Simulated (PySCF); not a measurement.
Several orderings of computed values.

All species are isolated and taken at one optimised geometry, non-relativistic unless stated. Electronic properties by PySCF.

Dipoles, sizes and rotational constants follow the conformer. The torsions of the flexible species, by atom-mapped SMILES:
- `[CH2:1]=[CH:2][c:3]1[cH:4][cH:5][p:6]([PH2:7])[cH:8]1`: C1–C2–C3–C4 -7°, H–P7–P6–C5 180°, H–P7–P6–C5 88°
- `[CH3:1][CH2:2][C:3](=[O:4])[F:5]`: C1–C2–C3–O4 -113°
- `[CH3:1][CH2:2][PH:3][c:4]1[cH:5][cH:6][cH:7][s:8]1`: C1–C2–P3–C4 -48°, C2–P3–C4–C5 -81°
- `[CH3:1][CH2:2][C:3]1=[CH:4][CH:5]=[CH:6][P@H:7]1=[S:8]`: C1–C2–C3–C4 141°
- `[CH3:1][P:2]([CH3:3])[c:4]1[cH:5][cH:6][cH:7][s:8]1`: C1–P2–C4–C5 83°

The conformers of `CC(=O)N1C=CCC1` and `C=N[C@@]12CCC[C@@H]1O2` aren't listed.

(1) Rank by electronic spatial extent ⟨r²⟩ about the centre of nuclear charge, lowest first (wB97X-D/def2-SVPD at GFN2-xTB geometries).
A. `C(=O)(F)CC`
B. `c1(C)pcpc(C)c1`
C. `CCPc1cccs1`
D. `CC1=PC(C)=PC=C1`
E. `C=Cc1ccp(P)c1`

(2) By how much do the two ends of that ranking differ?

(3) Rank by lowest triplet excitation (Tamm–Dancoff), lowest first (TDA wB97X-D/def2-SVPD at GFN2-xTB geometries).
A. `O1[C@H]2CCC[C@]21N=C`
B. `C=Cc1ccp(P)c1`
C. `CC(=O)N1C=CCC1`
D. `CCC(=O)F`
E. `CCC1=CC=C[P@H]1=S`

(4) By how much do the two ends of that ranking differ?

(5) Rank by lowest singlet excitation, highest first (TDDFT wB97X-D/def2-SVPD at GFN2-xTB geometries).
A. `C=N[C@@]12CCC[C@@H]1O2`
B. `CCC1=CC=C[P@H]1=S`
C. `c1(ccp(c1)P)C=C`
D. `CCPc1cccs1`

(6) Give the two extremes of that set as wavelengths.

(7) Rank by HOMO energy, lowest first (wB97X-D/def2-SVPD at GFN2-xTB geometries).
A. `C1C[C@]2(O[C@H]2C1)N=C`
B. `CP(C)c1cccs1`
C. `C1=C[P@H](C(CC)=C1)=S`
D. `CCC(=O)F`
E. `CC(=O)N1C=CCC1`
F. `Cc1cc(C)pcp1`
G. `Cc1ccpc(C)p1`

(8) Give the two extremes of that set in hartree.

(9) Rank by HOMO–LUMO gap, highest first (wB97X-D/def2-SVPD at GFN2-xTB geometries).
A. `p1c(C)cc(C)pc1`
B. `CCPc1cccs1`
C. `CC(=O)N1C=CCC1`
D. `C=N[C@@]12CCC[C@@H]1O2`

(10) Rank by dipole moment, highest first (wB97X-D/def2-SVPD at GFN2-xTB geometries).
A. `Cc1cc(C)pcp1`
B. `CCC(=O)F`
C. `CCPC1=CC=CS1`
D. `Pp1ccc(c1)C=C`
E. `c1(P(C)C)sccc1`
F. `CCC1=CC=C[P@H]1=S`

(11) By how much do the two ends of that ranking differ?

Answers

(1) A (414 bohr²), D (1354 bohr²), B (1375 bohr²), C (1399 bohr²), E (1549 bohr²).

(2) By 1135 bohr², between `C=Cc1ccp(P)c1` and `CCC(=O)F`.

(3) E (2.60 eV), B (2.85 eV), C (3.72 eV), A (4.28 eV), D (5.50 eV).

(4) By 2.90 eV, between `CCC(=O)F` and `CCC1=CC=C[P@H]1=S`.

(5) D (5.16 eV), A (5.01 eV), C (4.27 eV), B (3.65 eV).

(6) `CCC1=CC=C[P@H]1=S`: 339 nm; `CCPc1cccs1`: 240 nm.

(7) D (-10.94 eV), A (-9.26 eV), G (-8.62 eV), F (-8.46 eV), C (-8.33 eV), B (-8.05 eV), E (-7.94 eV).

(8) `CCC(=O)F`: -0.402 Eh; `CC(=O)N1C=CCC1`: -0.292 Eh.

(9) D (10.50 eV), C (9.52 eV), B (9.17 eV), A (8.30 eV).

(10) F (4.65 D), B (3.25 D), A (2.21 D), C (1.44 D), E (1.02 D), D (0.37 D).

(11) By 4.28 D, between `CCC1=CC=C[P@H]1=S` and `C=Cc1ccp(P)c1`.

The pairwise dispersion term of wB97X-D wasn't added to the energies; at a given geometry it leaves orbitals and properties as they are.

Run times: 9 timed runs behind this (TDDFT wB97X-D/def2-SVPD; inputs of 10 to 17 atoms) took 25 s to 2.8 min of wall time each (median 1.7 min), on one thread of various AMD EPYC, Arm Neoverse and Intel Xeon processors (where recorded). Some hosts were shared with other jobs, which can slow a run.
